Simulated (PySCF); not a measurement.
Species: dichloro(dimethoxy)germane, C2H6Cl2GeO2, net charge 0, singlet state. SMILES: C[O][Ge]([Cl])([Cl])[O]C
Geometry from a B3LYP-D3(BJ)/def2-TZVP (unnamed code) optimisation:
```
Ge
O 1 1.7599
C 2 1.4300 1 119.40
H 3 1.0892 2 106.77 1 177.23
H 3 1.0926 4 109.01 2 -120.31
H 3 1.0932 4 109.03 5 -118.97
O 1 1.7599 2 112.13 3 -63.65
C 7 1.4300 1 119.40 2 -63.65
H 8 1.0892 7 106.77 1 177.23
H 8 1.0926 9 109.01 7 -120.31
H 8 1.0932 9 109.03 10 -118.97
Cl 1 2.1383 2 111.28 3 53.96
Cl 1 2.1383 2 105.27 3 175.20
```

Dispersion corrections to the total energy (kcal/mol) from the dftd3 and dftd4 libraries through PySCF: D3(BJ) without and D4 with the three-body term, each with the damping fitted for the functional named.

| functional | D3(BJ) | D4 |
|---|---|---|
| PBE | -7.89 | -8.65 |
| PW6B95 | -4.87 | -6.97 |
| HF | -53.90 | ___ |
| PBE0 | -7.24 | -7.48 |
| TPSS | -10.30 | -11.62 |
| LC-wPBE | ___ | -9.68 |
| B3LYP | -14.25 | ___ |

Fill in the missing entries.


- HF, D4: -27.08
- LC-wPBE, D3(BJ): -8.21
- B3LYP, D4: -13.88
